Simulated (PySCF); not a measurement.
**Multinuclear NMR of C5H9NOSi**

Numbering as in the mapped SMILES `[O:1]=[C:2]1[CH2:3][CH:4]=[C:5]([SiH3:6])[CH2:7][NH:8]1`; H(Xn) means a hydrogen on atom n.

PySCF 2.14 calculation with structure optimised with GFN2-xTB and NMR shieldings at PBE0/pcSseg-1/GIAO; one conformer, no relativistic terms, isolated molecule, equivalent nuclei averaged.

Task: What are the ²⁹Si shifts?

Result: 
| atoms | environment | σ (ppm) | δ (ppm) |
| --- | --- | --- | --- |
| Si6 | silicon bonded to C, 3 H | 422.7 | -67.5 |

Shieldings were converted by a linear fit to measured shifts: ²⁹Si: δ = 279.94 − 0.822σ (rms 8.9 ppm, 72 shifts, 25.8 ppm with the 6 outliers that the fit left out vs TMS, solution or neat liquid). Occasional misses reach two or three times the rms, and more in compound classes unlike the fitted ones.

On a 300 MHz spectrometer ²⁹Si resonates near 59.6 MHz, so 1 ppm is 59.6 Hz.

Task: What are the ¹⁵N shifts?

Result: 
| atoms | environment | σ (ppm) | δ (ppm) |
| --- | --- | --- | --- |
| N8 | amide-type nitrogen | 143.5 | -280.3 |

Shieldings were converted by a linear fit to measured shifts: ¹⁵N (scatter 6.3 ppm rms vs CH3NO2, solution or neat liquid). A few per cent of atoms miss by over 2 rms, more outside the fitted compound classes.

On a 400 MHz spectrometer ¹⁵N resonates near 40.5 MHz, so 1 ppm is 40.5 Hz.

Task: What are the ¹⁷O shifts?

Result: 
```tsv
atoms	environment	σ (ppm)	δ (ppm)
O1	amide-type carbonyl oxygen	-79.0	338.7
```

Shieldings were converted by a linear fit to measured shifts: ¹⁷O (scatter 10.7 ppm rms, 12.2 ppm with the 3 outliers that the fit left out vs liquid water, solution or neat liquid). A few per cent of atoms miss by over 2 rms, more outside the fitted compound classes.

On a 600 MHz spectrometer ¹⁷O resonates near 81.3 MHz, so 1 ppm is 81.3 Hz.

Hydrogen bonding in solution shields acid and N–H amide carbonyl oxygens by tens of ppm.

Timing: the PBE0/pcSseg-1 NMR shielding run behind this (17 atoms in its input) took 40 s on one thread of Arm Neoverse V1, with a peak memory of 0.84 GiB. The host was shared with other jobs, which can slow a run.
